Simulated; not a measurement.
A nudged elastic band was laid between two geometries of CH$_{4}$AlClO (8 atoms, charge 0, multiplicity 1).

Method: RKS PBE-D4/def2-SVP.

```json
{
 "movable images": "5",
 "climbing image": "yes",
 "spring": "5.0 eV/Å²",
 "optimiser": "quadratic models (default)",
 "start path": "IDPP",
 "force threshold": "0.05 eV/Å",
 "iteration limit": "60",
 "end points": "relaxed"
}
```

Image 0:

```xyz
8
Properties=species:S:1:pos:R:3
O 0.193 1.519 -0.611
C 0.368 0.627 0.494
Al -0.036 -1.244 -0.042
Cl -1.505 -1.294 -1.590
H -0.685 1.330 -0.996
H -0.214 0.942 1.401
H 1.433 0.700 0.808
H 0.537 -2.638 0.480
```

Image 6:

```xyz
8
Properties=species:S:1:pos:R:3
O -0.397 1.463 -0.514
C 0.192 0.531 0.378
Al -0.028 -1.332 -0.247
Cl -1.022 -1.781 -2.063
H -0.252 2.357 -0.154
H -0.236 0.574 1.417
H 1.295 0.691 0.529
H 0.540 -2.560 0.598
```

**Question.** What changes between the two ends?

**Answer.** No bond is made or broken. The dihedral H5–O1–C2–H6 goes from -77 to 59°.

**Question.** Give the energies along the band, and the barrier.

**Answer.** The forces met the threshold. The highest image is number 3 of 0 to 6, 2.2 kcal/mol above the first end and 1.3 kcal/mol above the last; the last end lies 0.9 kcal/mol above the first. A vibrational analysis at the climbing image gives one clearly imaginary mode, 321i cm⁻¹: a first-order saddle point.

| image | path coordinate (Å) | energy (kcal/mol) | dihedral H5–O1–C2–H6 (°) |
| --- | --- | --- | --- |
| 0 | 0.00 | 0.0 | -77 |
| 1 | 0.40 | 0.3 | -65 |
| 2 | 0.80 | 1.3 | -39 |
| 3 | 1.20 | 2.2 | -1 |
| 4 | 1.57 | 1.6 | 33 |
| 5 | 1.93 | 1.0 | 55 |
| 6 | 2.30 | 0.9 | 59 |

**Question.** What is the geometry of the highest image?

**Answer.** 
```xyz
8
Properties=species:S:1:pos:R:3
O 0.060 1.477 -0.681
C 0.252 0.572 0.412
Al 0.071 -1.320 -0.173
Cl -1.171 -1.762 -1.836
H -0.686 2.058 -0.458
H -0.462 0.749 1.254
H 1.258 0.729 0.876
H 0.771 -2.561 0.550
```

**Question.** What are the harmonic wavenumbers there?

**Answer.** 321i, 28, 95, 265, 371, 478, 560, 612, 705, 1011, 1094, 1200, 1306, 1386, 1881, 2887, 2933, 3743 cm⁻¹.

The band took 6 iterations and about 80 core-seconds.

Run time: 79 s on 1 thread of Arm Neoverse V1 (shared host), peak memory 0.12 GiB.
